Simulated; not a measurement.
Consider the formal exchange of groups at a B–C bond: `C=CB(C)N` + `F[SiH3]` → `C=CB(N)[SiH2]F` + CH₄.

Gas-phase electronic energies from the program, PBE0-D4/def2-TZVP geometries. CBS: MP2 limit from def2 TZ/QZ plus the TZ coupled-cluster correction, frozen cores. This one scheme is used for every species. DFT in def2-TZVPP. B3LYP here is the variant with VWN-RPA as its local correlation; programs differ in this. Each species was taken in one conformer, which may not be the lowest.

`C=CB(C)N`:

Z-matrix (Å, degrees):
```
C
B 1 1.576
H 1 1.095 2 111.1
H 1 1.093 2 113.3 3 121.2
H 1 1.095 2 110.9 3 -117.7
C 2 1.563 1 122.3 3 58.0
N 2 1.399 1 120.0 3 -122.1
C 6 1.332 2 124.0 1 -0.3
H 6 1.092 2 119.1 1 179.7
H 7 1.006 2 123.1 1 -180.0
H 7 1.005 2 123.2 1 0.1
H 8 1.086 6 122.7 2 -180.0
H 8 1.087 6 121.3 2 0.0
```

`F[SiH3]`:

Cartesian coordinates in Å:
```
F 1.204 0.890 0.436
Si -0.031 -0.023 -0.011
H -0.603 -0.659 1.199
H 0.467 -1.052 -0.954
H -1.037 0.843 -0.669
```

`C=CB(N)[SiH2]F`:

Z-matrix (Å, degrees):
```
Si
F 1 1.611
B 1 2.023 2 111.1
H 1 1.493 2 106.9 3 -122.9
H 1 1.492 2 106.6 3 122.5
C 3 1.557 1 122.1 2 44.8
N 3 1.392 1 118.0 2 -135.3
C 6 1.334 3 123.2 1 -138.7
H 6 1.089 3 119.4 1 36.4
H 7 1.009 3 122.3 1 -175.1
H 7 1.006 3 124.1 1 4.8
H 8 1.086 6 122.5 3 176.5
H 8 1.087 6 121.6 3 -1.6
```

CH₄:

Z-matrix (Å, degrees):
```
C
H 1 1.090
H 1 1.090 2 109.5
H 1 1.090 2 109.5 3 -120.0
H 1 1.090 2 109.5 3 120.0
```

| level | ΔE (kcal/mol) |
| --- | --- |
| ωB97X-V | 4.7 |
| B3LYP | 4.6 |
| HF/def2-QZVPP | 8.1 |
| HF/CBS(def2) | 8.1 |

What does CCSD(T)/CBS give? (Estimate.)

Computed: +5.2 kcal/mol. The listed levels differ from it by -0.5, -0.6, 2.9, 2.9 kcal/mol.

Largest T1 diagnostic among the species: 0.013.

The D4 term adds −0.7 kcal/mol with B3LYP and −0.4 kcal/mol with PBE0; it sums over pairs of atoms, weighted by their polarisabilities, and B3LYP, whose exchange is more repulsive, gets the larger term. In def2-TZVPP, CCSD(T) changes the Hartree–Fock value by −2.6 kcal/mol (the triples alone add −0.5 kcal/mol) and MP2 changes it by −1.7 kcal/mol. From PBE to PBE0 (25 % exact exchange), in def2-TZVPP and without D4, ΔE moves by +1.3 kcal/mol.

CCSD(T)/CBS has its own doubt, a few kJ/mol and more with outer-core shells, so smaller differences from it don't rank the levels.

Wall times of runs on species here (5 to 13 atoms): PBE0-D4/def2-TZVPP single point (4 runs), 0.25 to 4.4 s each on 2 to 4 threads; wB97X-V/def2-TZVPP single point (4 runs), 0.75 to 11 s each on 2 to 4 threads; PBE0-D4/def2-TZVP vibrational analysis (3 runs), 1.7 s to 2.8 min each on 2 to 4 threads; PBE0-D4/def2-TZVP relaxation (4 runs), 0.85 to 47 s each on 2 to 4 threads; MP2/def2-QZVPP single point (2 runs), 26 to 40 s each on 4 threads; CCSD(T)/def2-TZVPP single point (4 runs), 0.55 s to 18 min each on 2 to 4 threads. The processor was Arm Neoverse V1 (where recorded). Some hosts were shared, and the program was a development build.
